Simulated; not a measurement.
Reaction (substitution at a C–S bond): `C[S][Hf]([F])([F])[F]` + `CCCCO` → `CCCCOC` + `[F][Hf]([F])([F])[SH]`

Calculated with an electronic-structure code (gas phase, PBE0-D4/def2-TZVP geometries, no zero-point term in ΔE). CCSD(T)/CBS adds triple-zeta CCSD(T) − MP2 to the extrapolated MP2 energy (def2 sets, frozen cores). Functionals use def2-TZVPP. HSE06 is defined as in plane-wave codes. Elements past krypton have def2 core potentials. For Hf outer-core shells are correlated without core-valence functions, which leaves a few kJ/mol of doubt a bond. One conformer a species, not always the lowest. Close contacts that the SMILES don't draw, and that count in the energies: H···Hf 2.70 Å in `C[S][Hf]([F])([F])[F]`.

Problem. Is it downhill or uphill in electronic energy at CCSD(T)/CBS, and by how much? (Estimate.)

Solution. The calculation gave: Uphill: ΔE = +5.5 kcal/mol.

Problem. What do these levels give: HSE06-D4, ωB97X-V, BLYP, r2SCAN0, CCSD/def2-SVP, SCS-MP2/def2-QZVPP? (Estimate.)

Solution. The program gave: HSE06-D4 5.0, ωB97X-V 3.9, BLYP 3.1, r2SCAN0 4.7, CCSD/def2-SVP 0.8, SCS-MP2/def2-QZVPP 5.3 kcal/mol.

Largest T1 diagnostic among the species: 0.016.

In def2-TZVPP, CCSD(T) changes the Hartree–Fock value by +3.7 kcal/mol (the triples alone add +0.6 kcal/mol) and MP2 changes it by +5.1 kcal/mol. Leaving LDA and LC-ωPBE aside and taking each functional with its dispersion term where it has one, the values, not all of them listed here, spread over 2.4 kcal/mol, from CAM-B3LYP-D4 to PBE-QIDH.

Wall-clock times of runs on species here (6 to 15 atoms): HSE06-D4/def2-TZVPP single point, 1.6 s; PBE0-D4/def2-TZVP vibrational analysis (2 runs), 45 s to 3.7 min each. They ran on 4 threads of Arm Neoverse V1 (where recorded). Some hosts were shared, and the program was a development build.
